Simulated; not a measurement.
Task: Successive ionisation energies (eV) of one element, from differences of total energies of ions in their ground configurations, starting at charge 0: 6.124, 12.434, 22.790, 37.291, 57.774, 75.279, 93.780, 124.67, 132.46, 141.90, 162.88, 184.61, 207.05, 220.73, 237.28, 269.42, 294.03, 344.76, 366.11, 503.98, 533.83, 563.98. Method: scalar-relativistic Kohn-Sham, PBEsol, spin-polarised, spherical densities, finite nucleus; open shells are filled with parallel spins first (spin-orbit coupling, left out, can overturn this in heavy ions); Fermi nuclear charge, rms radius 5.82 fm (estimated from 0.836 A^(1/3) + 0.57 fm); computed with a radial shooting solver on a logarithmic mesh with Libxc functionals. Which element is it?

Result: Berkelium (Z = 97). The first species listed is Bk in [Rn] 5f9 7s2, the last Bk21+ in [Xe] 4f14 5d8.

Time and hardware: 23 timed runs behind this needed 0.29 to 0.41 s of wall time each (median 0.33 s), on one thread (processor not recorded).
